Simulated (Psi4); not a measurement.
Here is a job for Psi4.
```
memory 2 GB

molecule {
1 2
C     2.30391617   -0.53154442    0.05255372
C     0.84915960   -0.32173273    0.40652730
N     0.08665165    0.19395052   -0.65633846
C    -1.29381078    0.48721951   -0.61021704
C    -1.97021742    0.20891355    0.71091586
H     2.41097579   -1.23583190   -0.77046569
H     2.77732660    0.40478717   -0.23728982
H     2.84115753   -0.92962558    0.90833277
H     0.75604410    0.34740654    1.28176569
H     0.39551569   -1.26713827    0.75706355
H     0.57019634    0.36987300   -1.52991278
H    -1.43949850    1.54476482   -0.89499663
H    -1.79990274   -0.06922387   -1.41951804
H    -1.53179193    0.79643946    1.51670805
H    -1.89792894   -0.84322220    0.98384332
H    -3.02294096    0.46698170    0.64015981
}

set {
  basis sto-3g
  reference uks
}

energy('m11')
print_variables()
```

What total energy does M11/STO-3G run with Psi4 give?

-210.465739 Ha

What is the computed nuclear repulsion energy (M11/STO-3G)?

192.9785 Eh

What is the computed <S^2> (M11/STO-3G)?

0.752

These values belong to the state on which the SCF converged, which isn't shown to be the lowest.

Roughly what does it cost on one core?

about 14 core-seconds (a rough figure).
